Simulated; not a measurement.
Geometry (Å), basis def2-TZVPD:
```xyz
2

Tl     0.00000     0.00000    -0.47480
Cl     0.00000     0.00000     2.26230
```

Output of a run of the program:

```
WARN dft: RAYON_NUM_THREADS=1 ignored (pool sized by the plan → 1); use --threads N
Functional definition: wB97X
integrals: 0.05 GiB planned
775 factors; their error is unknown
integrals: 0.08 GiB planned
178 factors; integrals over basis functions are off by at most 4.2e-5 eV
mean field: 0.55 GiB planned
mean field evaluation 1: about -17219.8716 eV, gradient 1.3e1 eV
mean field evaluation 2: about -17220.2429 eV, gradient 1.2e1 eV
mean field evaluation 4: about -17220.7119 eV, gradient 6.0e-1 eV
mean field evaluation 8: about -17220.7452 eV, gradient 2.9e-2 eV
mean field evaluation 16: about -17220.7452 eV, gradient 1.4e-4 eV
mean field -17220.74523972 eV, -632.8507149194 hartree, gradient 4.5e-5 eV, S^2 0.751915; 2 other end points of the search recorded, 0 dependent functions left out
reference -17220.74522254 eV, -632.8507142879 hartree; 20, 19 occupied and 82, 83 virtual orbitals, 775 factors
Total energy: -17220.74522254 eV, -632.8507142879 hartree
```

### Question
Write an input that produces this run.

### Answer
One answer among several that fit: 
Input:
```yaml
crystal:
  periodic: [false, false, false]
  atoms:
    - {symbol: Tl, position_ang: [-0.00000000, -0.00000000, -0.47480352]}
    - {symbol: Cl, position_ang: [0.00000000, 0.00000000, 2.26229912]}
basis:
  gaussian:
    orbitals: def2-TZVPD
hamiltonian:
  xc: {name: wB97X}
total_charge: -1
magnetization: {spin_polarized: true, initial_magnetization: 1}
```
